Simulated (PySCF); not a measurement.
Can point charges reproduce the dipole moment of `c1ccc2pcoc2c1`?

Coordinates (GFN2-xTB, Å) and charges (e) from the PBE0/pcSseg-1 density (PySCF):

```csv
atom,x,y,z,Mulliken,IAO,Hirshfeld,ESP-fitted
C1,-1.743,0.803,0.043,-0.0763,-0.1485,-0.0455,-0.0752
C2,-1.883,-0.583,-0.046,-0.0765,-0.1614,-0.0540,-0.2481
C3,-0.779,-1.404,-0.094,-0.0162,-0.1420,-0.0499,-0.2425
C4,0.494,-0.834,-0.053,-0.5184,-0.2392,-0.0826,+0.1324
P5,2.113,-1.593,-0.093,+0.4253,+0.2826,+0.0444,-0.1540
C6,2.752,-0.018,0.008,-0.1293,-0.2015,-0.0337,-0.1121
O7,1.888,1.010,0.069,-0.3659,-0.2192,-0.0555,-0.2164
C8,0.620,0.565,0.035,+0.3034,+0.1854,+0.0644,+0.3259
C9,-0.498,1.391,0.084,-0.0468,-0.1771,-0.0601,-0.3384
H10,-2.625,1.424,0.080,+0.0967,+0.1592,+0.0539,+0.1471
H11,-2.873,-1.013,-0.076,+0.0943,+0.1559,+0.0513,+0.1747
H12,-0.883,-2.476,-0.162,+0.0833,+0.1581,+0.0527,+0.1993
H13,3.789,0.270,0.032,+0.1246,+0.1810,+0.0587,+0.2122
H14,-0.373,2.460,0.152,+0.1019,+0.1667,+0.0562,+0.1952
```

**Question.** Compute μ = Σ q r for each scheme (1 e·Å = 4.803 D) and compare with the dipole of the full density.

**Answer.** The full density gives (-0.74, 0.68, 0.04) D, 1.01 D in size; dipole vectors point from the negative to the positive end.

```csv
scheme,μx,μy,μz,size (D),share of the full size (%),angle to the full dipole (°)
Mulliken,-0.32,-1.82,-0.11,1.86,184,123
IAO,0.02,-1.44,-0.09,1.44,143,134
Hirshfeld,0.05,0.04,0.00,0.07,7,99
ESP-fitted,-0.73,0.64,0.04,0.97,97,2
```

**Question.** Which set comes closest?

**Answer.** Length of the difference vector: ESP-fitted 0.04 D, Hirshfeld 1.02 D, IAO 2.26 D, Mulliken 2.54 D. Closest: ESP-fitted. ESP charges are fitted to the potential around the molecule, whose slowest-falling term is the dipole's. 

**Question.** What is left for the Hirshfeld atoms' own dipoles?

**Answer.** The Hirshfeld atoms' densities add up to the full density, so μ = Σ q r + Σ (atomic dipoles). The atomic dipoles sum to (-0.74, 0.68, 0.04) − (0.05, 0.04, 0.00) = (-0.79, 0.64, 0.04) D, 1.02 D in size.

**Question.** With the origin at the mean of the coordinates, (0.000, 0.000, -0.002) Å, which are the largest single terms, by size, of the ESP-fitted dipole along the direction of the full one?

**Answer.** H13 -2.65, C9 -2.13, H10 +2.05, P5 +1.95, H14 +1.83 D; all 14 atoms together +0.97 D. The single terms depend on the origin, their sum doesn't.

**Question.** Give the size of the full dipole in other units.

**Answer.** 1.01 D = 0.396 au = 0.210 e·Å = 3.36 × 10⁻³⁰ C·m.

Isolated species at its GFN2-xTB geometry, gas phase.

The run behind these numbers computed NMR shieldings as well. Cost: about 70 s of CPU time on one thread; the machine was shared, so the figure is rough.
